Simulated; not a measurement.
A set of 12 reactions (atomization), with CCSD(T)/CBS values in kJ/mol:

```
                                                                         reaction      ΔE
                                `NC(F)(F)N[SiH3]` → C• + 2 F• + 6 H• + 2 N• + Si•  4261.5
                                                            `[O]=[Ge]` → Ge• + O•   683.5
`CC1=CC(C(F)(F)F)=[O+][In-]([CH3])([CH3])[O]1` → 7 C• + 3 F• + 10 H• + In• + 2 O•  9529.6
                                                       `N=C=N` → C• + 2 H• + 2 N•  2006.9
                                            `O=CNCF` → 2 C• + F• + 4 H• + N• + O•  3628.2
                                      `C=N/C(O)=C/F` → 3 C• + F• + 4 H• + N• + O•  4136.5
                                                     `COCCO` → 3 C• + 8 H• + 2 O•  5001.6
                                     `SC1OC[SiH2]1` → 2 C• + 6 H• + O• + S• + Si•  3868.3
                               `BO[SiH]([SiH3])Cl` → B• + Cl• + 6 H• + O• + 2 Si•  3736.9
                                 `O=[CH][GeH2][SeH]` → C• + Ge• + 4 H• + O• + Se•  2589.1
                    `F[B@H-]1[NH2+][B@@H-](F)[NH2+]1` → 2 B• + 2 F• + 6 H• + 2 N•  4747.5
                                                   `CCC(O)O` → 3 C• + 8 H• + 2 O•  5087.7
```

Isolated molecules relaxed with PBE0-D4/def2-TZVP; ΔE leaves out vibrations. CBS: MP2 limit from def2 TZ/QZ plus the TZ coupled-cluster correction, frozen cores. Small cases extrapolate CCSD(T) itself. DFT in def2-TZVPP. B3LYP here is the variant with VWN-RPA as its local correlation; programs differ in this. Open shells (•) are unrestricted, without spin–orbit coupling. Spin–orbit coupling would lower the free atoms: a little for B, C, Cl, F, O, S, Si; clearly for Ge, Se; strongly for In. def2 core potentials past Kr. Bonds to Ge, In, Se are less sure, by a few kJ/mol each and by 10 to 20 or more in all where they break to atoms, as the def2 sets lack core-valence functions. Scalar relativity is left out up to krypton. Each species was taken in one conformer, which may not be the lowest.

Give the mean, mean absolute and largest difference (level minus CCSD(T)/CBS, kJ/mol) for: r2SCAN-D4, PBE0-D4, B2PLYP, PBE, PBE0, B3LYP, HF/def2-TZVPP, SCS-MP2/def2-TZVPP, CCSD/def2-TZVPP, CCSD(T)/def2-TZVPP, MP2/def2-QZVPP, SCS-MP2/def2-QZVPP, MP2/CBS(def2), CCSD/CBS(def2). (Estimate.)

The calculation gave: 
```tsv
level	mean	mean absolute	largest
r2SCAN-D4	14.6	18.6	76.2
PBE0-D4	12.1	29.1	74.2
B2PLYP	-40.8	43.8	-109.3
PBE	100.2	105.4	267.1
PBE0	-6.0	26.7	-56.7
B3LYP	-34.5	41.6	-129.2
HF/def2-TZVPP	-1233.2	1233.2	-2750.8
SCS-MP2/def2-TZVPP	-54.4	54.4	-129.9
CCSD/def2-TZVPP	-189.0	189.0	-427.6
CCSD(T)/def2-TZVPP	-114.2	114.2	-241.0
MP2/def2-QZVPP	47.3	47.3	168.8
SCS-MP2/def2-QZVPP	21.4	21.6	39.8
MP2/CBS(def2)	93.9	93.9	267.7
CCSD/CBS(def2)	-75.3	75.3	-186.6
```

The largest T1 diagnostic in the set is 0.025, for `[O]=[Ge]` (customary mark 0.02).

CCSD(T)/CBS is a level of theory with its own doubt, and the functionals carry their triple-zeta basis error, so these figures describe this set and don't rank the functionals.

Wall times of runs on species here (2 to 23 atoms): PBE0-D4/def2-TZVPP single point (12 runs), 0.5 to 9.6 s each on 2 to 11 threads, plus one NVIDIA H100 GPU for one of the runs; r2SCAN-D4/def2-TZVPP single point (12 runs), 1.1 to 12 s each on 2 to 11 threads, plus one NVIDIA H100 GPU for one of the runs; CCSD(T)/def2-QZVPP single point (2 runs), 7.5 to 23 s each on 2 to 4 threads; PBE0-D4/def2-TZVP relaxation (12 runs), 3.9 s to 3.4 min each on 2 to 11 threads, plus one NVIDIA H100 GPU for 2 of the runs; PBE0-D4/def2-TZVP vibrational analysis (5 runs), 6.5 s to 3.1 min each on 2 to 4 threads; CCSD(T)/def2-TZVPP single point (12 runs), 1.4 s to 7.5 min each on 2 to 11 threads, plus one NVIDIA H100 GPU for 2 of the runs. They ran on various AMD EPYC, Arm Neoverse and Intel Xeon processors (where recorded). Some hosts and some GPUs were shared, so the times are rough. The program was a development build.
